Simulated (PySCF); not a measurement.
HS, charge -1, singlet, geometry from GFN2-xTB (a state made from the parent by changing its charge); MP2/6-311++G** (PySCF).

The PySCF input:
```python
from pyscf import gto, scf, mp

mol = gto.M(
    atom='''
S    -0.00000000   -0.00000000   -0.07864229
H     0.00000000    0.00000000    1.25827659
''',
    basis='6-311++g**',
    charge=-1,
    verbose=4,
)

mf = scf.RHF(mol)
mf.kernel()

pt = mp.MP2(mf, frozen=5)
pt.kernel()
print('E(MP2) = %.10f' % pt.e_tot)
```

It wrote (shortened):

```
PySCF version 2.14.0

[INPUT] verbose = 4
[INPUT] num. atoms = 2
[INPUT] num. electrons = 18
[INPUT] charge = -1
[INPUT] spin (= nelec alpha-beta = 2S) = 0
[INPUT] symmetry False subgroup None
[INPUT] Mole.unit = angstrom
[INPUT] Symbol           X                Y                Z      unit          X                Y                Z       unit  Magmom
[INPUT]  1 S      0.000000000000   0.000000000000  -0.078642290000 AA    0.000000000000   0.000000000000  -0.148612389909 Bohr   0.0
[INPUT]  2 H      0.000000000000   0.000000000000   1.258276590000 AA    0.000000000000   0.000000000000   2.377798144052 Bohr   0.0

nuclear repulsion = 6.33309582307642
number of shells = 19
number of NR pGTOs = 58
number of NR cGTOs = 37
basis = 6-311++g**
ecp = {}

******** <class 'pyscf.scf.hf.RHF'> ********
method = RHF
initial guess = minao
damping factor = 0
level_shift factor = 0
DIIS = <class 'pyscf.scf.diis.CDIIS'>
diis_start_cycle = 1
diis_space = 8
diis_damp = 0
SCF conv_tol = 1e-09
SCF conv_tol_grad = None
SCF max_cycles = 50
direct_scf = True
direct_scf_tol = 1e-13
Set gradient conv threshold to 3.16228e-05
Initial guess from minao.
init E= -397.835547674531
  HOMO = -0.298305848989378  LUMO = 0.0422647868563531  gap/eV = 9.26740
cycle= 1 E= -398.087102686556  delta_E= -0.252  |g|= 0.327  |ddm|= 0.98
  HOMO = -0.0162714894165398  LUMO = 0.189345445697981  gap/eV = 5.59512
cycle= 2 E= -398.128862087889  delta_E= -0.0418  |g|= 0.172  |ddm|= 0.698
  HOMO = -0.0857650391556705  LUMO = 0.191492334556897  gap/eV = 7.54456
cycle= 3 E= -398.135367236491  delta_E= -0.00651  |g|= 0.0217  |ddm|= 0.162
  HOMO = -0.0920700752994347  LUMO = 0.191910423541754  gap/eV = 7.72750
cycle= 4 E= -398.135557546577  delta_E= -0.00019  |g|= 0.00683  |ddm|= 0.045
  HOMO = -0.0938973263856111  LUMO = 0.191740873152512  gap/eV = 7.77261
cycle= 5 E= -398.135591349495  delta_E= -3.38e-05  |g|= 0.00101  |ddm|= 0.0263
  HOMO = -0.0938042740007301  LUMO = 0.191711734036932  gap/eV = 7.76929
cycle= 6 E= -398.135592274682  delta_E= -9.25e-07  |g|= 0.000175  |ddm|= 0.00438
  HOMO = -0.0938255885617556  LUMO = 0.191698189654408  gap/eV = 7.76950
cycle= 7 E= -398.135592306008  delta_E= -3.13e-08  |g|= 4.34e-05  |ddm|= 0.000654
  HOMO = -0.0938253338809824  LUMO = 0.191696315413604  gap/eV = 7.76944
cycle= 8 E= -398.135592307923  delta_E= -1.91e-09  |g|= 1.15e-05  |ddm|= 0.00013
  HOMO = -0.0938278879682726  LUMO = 0.191694793552249  gap/eV = 7.76947
cycle= 9 E= -398.135592308035  delta_E= -1.12e-10  |g|= 1.72e-06  |ddm|= 4.05e-05
  HOMO = -0.0938277497278932  LUMO = 0.191694700916034  gap/eV = 7.76946
Extra cycle  E= -398.135592308037  delta_E= -2.56e-12  |g|= 6.9e-07  |ddm|= 5.53e-06
converged SCF energy = -398.135592308037

******** <class 'pyscf.mp.mp2.RMP2'> ********
nocc = 4, nmo = 32
frozen orbitals 5
E(RMP2) = -398.273499591404  E_corr = -0.137907283367022
E(SCS-RMP2) = -398.273391779468  E_corr = -0.13779947143062
E_corr(same-spin) = -0.0319491560882382
E_corr(oppo-spin) = -0.105958127278784
E(MP2) = -398.2734995914
```
